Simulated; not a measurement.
The numbers below are computed, except where a source is named.
All-electron atom: the fermium ion Fm0.5+ in [Rn] 5f10.5 6d1 7s2 (fractional occupations, a model configuration). Code: a radial shooting solver on a logarithmic mesh with Libxc functionals. Model: scalar-relativistic Kohn-Sham, PBE, spin-unpolarised, spherical densities, finite nucleus; Fermi nuclear charge, rms radius 5.89 fm (estimated from 0.836 A^(1/3) + 0.57 fm).

Normalised radial functions P(r) = r R(r), r in bohr:

r,6s,6p
0.002862,0.1441,0.0160
0.003941,0.1514,0.0258
0.005385,0.1460,0.0405
0.007415,0.1198,0.0627
0.01021,0.0649,0.0933
0.01395,-0.0185,0.1298
0.01921,-0.1226,0.1659
0.02646,-0.2071,0.1810
0.03614,-0.2087,0.1458
0.04978,-0.0719,0.0325
0.06855,0.1684,-0.1370
0.09365,0.3108,-0.2459
0.129,0.1248,-0.1406
0.1776,-0.2983,0.1729
0.2426,-0.3867,0.3421
0.3341,0.1580,0.0385
0.4565,0.6121,-0.4321
0.6286,0.1475,-0.3681
0.8657,-0.7801,0.3211
1.183,-1.0884,0.8827
1.629,-0.7085,0.8746
2.243,-0.2520,0.5007
3.064,-0.0499,0.1814
4.22,-0.0044,0.0369
5.811,-0.0001,0.0036
7.939,0.0000,0.0001
10.93,0.0000,0.0000

6s: eigenvalue -69.763 eV, 5 radial nodes at r = 0.0131, 0.0551, 0.142, 0.311, 0.661 bohr, <r> = 1.24 bohr, 90 % of the charge inside 1.75 bohr. 6p: eigenvalue -33.394 eV, 4 radial nodes at r = 0.0532, 0.151, 0.342, 0.758 bohr, <r> = 1.56 bohr, 90 % of the charge inside 2.25 bohr.

The calculation behind this took 0.17 s on one thread (processor not recorded).
